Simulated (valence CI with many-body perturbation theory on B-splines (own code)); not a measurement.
Forbidden lines of Mc XXXIII

Computed by configuration interaction combined with many-body perturbation theory (CI+MBPT): five valence electrons over a frozen Dirac-Fock core [Xe] 4f14 5d10, a basis of 7 s, 7 p, 7 d, 7 f, 4 g, 2 h functions for each j, with the one-electron correlation potential Σ1, the two-electron term Σ2, the three-electron term Σ3, Breit, model QED; selected CI, second order for the rest, scaled by the run's own slope (own B-spline code, finite nucleus).

The last digits are not significant, and no measured levels were compared; by estimate large intervals hold to a few tenths of a per cent, small ones and those within an open d or f shell to about a per cent. Among the levels kept, up to 990 cm⁻¹ of a level comes from second order outside the variational space, and about a tenth of that is noise between levels of different J, which matters for small intervals. The start configuration was taken from a lighter ion of the sequence.

Lines 51 to 100 of 120 in falling wavelength, among levels below 293580 cm⁻¹, chosen from the decays that carry over 1 % of a level's rate. Wavelengths and rates use the calculated energies. Electric multipoles are in the length gauge, E1 and E2 with the static RPA response of the core. S is in atomic units (e²a₀⁴ for E2 and M2, e²a₀⁶ for E3), for M1 in squared Bohr magnetons. Weak lines are less certain than strong ones. Lines between different terms over intervals too small for the method are left out, as are lines whose strength nearly cancels. Where a level lies close to another of its J and parity, the split of strength between their lines is uncertain.

Levels are named by their leading jj configuration (3d3/2^4 stands for four electrons in 3d with j = 3/2), which in mixed levels can hold well under half, so a name can repeat and another be missing. Letters in brackets count levels of one name in rising energy.

```csv
λ vac (nm),Upper,Lower,Type,A (s⁻¹),S (a.u.)
165.5,(5f5/2^3 5f7/2^2) J=11/2 [a],(5f5/2^4 5f7/2) J=11/2 [a],M1,3.77e+03,7.60e+00
164.8,(5f5/2^3 5f7/2^2) J=13/2 [a],(5f5/2^4 5f7/2) J=13/2,M1,5.43e+03,1.26e+01
162.1,(5f5/2^3 5f7/2 6s) J=3/2 [a],(5f5/2^4 6s) J=3/2,M1,2.96e+03,1.87e+00
156.2,(5f5/2^3 5f7/2^2) J=13/2 [a],(5f5/2^4 5f7/2) J=11/2 [a],M1,3.19e+03,6.30e+00
154.6,(5f5/2^4 5f7/2) J=7/2 [a],(5f5/2^5) J=5/2,M1,1.09e+04,1.19e+01
154.4,(5f5/2^3 5f7/2 6s) J=5/2 [a],(5f5/2^4 6s) J=3/2,M1,8.24e+02,6.75e-01
153.3,(5f5/2^3 5f7/2^2) J=5/2 [b],(5f5/2^4 5f7/2) J=7/2 [b],M1,1.85e+03,1.48e+00
151.1,(5f5/2^3 5f7/2 6s) J=7/2 [b],(5f5/2^4 6s) J=5/2,M1,9.23e+03,9.45e+00
150.9,(5f5/2^3 5f7/2^2) J=11/2 [b],(5f5/2^4 5f7/2) J=9/2 [b],M1,7.99e+02,1.22e+00
150.3,(5f5/2^3 5f7/2^2) J=11/2 [a],(5f5/2^4 5f7/2) J=9/2 [a],M1,6.77e+03,1.02e+01
150.0,(5f5/2^3 5f7/2^2) J=15/2 [a],(5f5/2^4 5f7/2) J=15/2,M1,8.49e+03,1.70e+01
149.5,(5f5/2^3 5f7/2^2) J=7/2 [b],(5f5/2^4 5f7/2) J=7/2 [b],M1,1.36e+03,1.35e+00
146.3,(5f5/2^3 5f7/2^2) J=9/2 [b],(5f5/2^4 5f7/2) J=7/2 [b],M1,3.12e+03,3.63e+00
145.9,(5f5/2^3 5f7/2 6s) J=5/2 [b],(5f5/2^4 6s) J=5/2,M1,1.44e+03,9.93e-01
142.8,(5f5/2^4 5f7/2) J=5/2 [a],(5f5/2^5) J=5/2,M1,9.34e+03,6.05e+00
138.3,(5f5/2^3 5f7/2^2) J=3/2 [a],(5f5/2^4 5f7/2) J=1/2,M1,8.88e+03,3.49e+00
136.9,(5f5/2^3 5f7/2^2) J=9/2 [c],(5f5/2^4 5f7/2) J=7/2 [b],M1,3.21e+03,3.06e+00
136.1,(5f5/2^4 5f7/2) J=3/2 [a],(5f5/2^5) J=5/2,M1,5.62e+03,2.10e+00
135.6,(5f5/2^3 5f7/2 6s) J=9/2 [a],(5f5/2^4 6s) J=7/2,M1,9.65e+03,8.93e+00
135.4,(5f5/2^3 5f7/2 6s) J=5/2 [b],(5f5/2^4 6s) J=3/2,M1,3.86e+03,2.13e+00
134.7,(5f5/2^3 5f7/2^2) J=5/2 [a],(5f5/2^4 5f7/2) J=3/2 [a],M1,6.20e+03,3.37e+00
134.0,(5f5/2^3 5f7/2^2) J=17/2 [a],(5f5/2^4 5f7/2) J=15/2,M1,7.54e+03,1.21e+01
133.3,(5f5/2^3 5f7/2^2) J=1/2 [a],(5f5/2^4 5f7/2) J=1/2,M1,2.40e+03,4.22e-01
131.7,(5f5/2^4 5f7/2) J=7/2 [c],(5f5/2^4 5f7/2) J=9/2 [a],M1,1.45e+03,9.81e-01
130.8,(5f5/2^3 5f7/2^2) J=15/2 [b],(5f5/2^4 5f7/2) J=13/2,M1,5.12e+03,6.80e+00
128.8,(5f5/2^3 5f7/2^2) J=5/2 [a],(5f5/2^4 5f7/2) J=5/2 [a],M1,1.01e+04,4.79e+00
125.6,(5f5/2^3 5f7/2^2) J=7/2 [b],(5f5/2^4 5f7/2) J=9/2 [a],M1,4.99e+03,2.93e+00
125.5,(5f5/2^3 5f7/2^2) J=9/2 [c],(5f5/2^4 5f7/2) J=11/2 [a],M1,1.11e+03,8.16e-01
125.4,(5f5/2^3 5f7/2^2) J=3/2 [a],(5f5/2^4 5f7/2) J=3/2 [a],M1,5.23e+03,1.53e+00
124.9,(5f5/2^3 5f7/2^2) J=11/2 [b],(5f5/2^4 5f7/2) J=13/2,M1,5.64e+02,4.90e-01
124.5,(5f5/2^3 5f7/2^2) J=9/2 [a],(5f5/2^4 5f7/2) J=7/2 [a],M1,1.95e+04,1.39e+01
123.7,(5f5/2^3 5f7/2 6s) J=9/2 [b],(5f5/2^4 6s) J=9/2,M1,7.67e+03,5.37e+00
123.6,(5f5/2^4 5f7/2) J=1/2,(5f5/2^5) J=5/2,E2,3.32e+00,1.71e-02
123.4,(5f5/2^3 5f7/2^2) J=9/2 [b],(5f5/2^4 5f7/2) J=9/2 [a],M1,1.78e+03,1.24e+00
123.0,(5f5/2^3 5f7/2^2) J=13/2 [b],(5f5/2^4 5f7/2) J=13/2,M1,8.91e+02,8.59e-01
121.5,(5f5/2^3 5f7/2^2) J=17/2 [b],(5f5/2^4 5f7/2) J=13/2,E2,1.49e-01,6.36e-03
121.2,(5f5/2^3 5f7/2^2) J=1/2 [a],(5f5/2^4 5f7/2) J=3/2 [a],M1,1.33e+04,1.76e+00
120.4,(5f5/2^3 5f7/2^2) J=5/2 [a],(5f5/2^4 5f7/2) J=7/2 [a],M1,7.56e+03,2.94e+00
120.2,(5f5/2^3 5f7/2^2) J=3/2 [a],(5f5/2^4 5f7/2) J=5/2 [a],M1,1.21e+03,3.11e-01
119.9,(5f5/2^3 5f7/2^2) J=11/2 [b],(5f5/2^4 5f7/2) J=11/2 [a],M1,1.84e+03,1.41e+00
119.4,(5f5/2^3 5f7/2 6s) J=7/2 [a],(5f5/2^4 6s) J=7/2,M1,7.90e+03,3.99e+00
118.1,(5f5/2^3 5f7/2^2) J=13/2 [b],(5f5/2^4 5f7/2) J=11/2 [a],M1,7.97e+02,6.82e-01
117.9,(5f5/2^3 5f7/2^2) J=7/2 [a],(5f5/2^4 5f7/2) J=5/2 [a],M1,1.13e+04,5.46e+00
116.6,(5f5/2^3 5f7/2 6s) J=11/2 [b],(5f5/2^4 6s) J=9/2,M1,2.39e+03,1.69e+00
116.6,(5f5/2^3 5f7/2^2) J=9/2 [c],(5f5/2^4 5f7/2) J=9/2 [a],M1,7.25e+02,4.26e-01
115.4,(5f5/2^3 5f7/2^2) J=13/2 [c],(5f5/2^4 5f7/2) J=11/2 [a],M1,2.65e+03,2.11e+00
112.7,(5f5/2^3 5f7/2^2) J=19/2,(5f5/2^4 5f7/2) J=15/2,E2,7.03e-01,2.28e-02
111.8,(5f5/2^3 5f7/2^2) J=11/2 [b],(5f5/2^4 5f7/2) J=9/2 [a],M1,5.12e+02,3.18e-01
110.8,(5f5/2^3 5f7/2^2) J=7/2 [a],(5f5/2^4 5f7/2) J=7/2 [a],M1,3.64e+03,1.47e+00
110.1,(5f5/2^3 5f7/2^2) J=13/2 [b],(5f5/2^4 5f7/2) J=15/2,M1,3.48e+03,2.41e+00
```

Timing: the calculation behind this needed 21 min of wall time on one thread of Intel Xeon at 2.3 GHz. The host was shared with other jobs, which can slow a run.
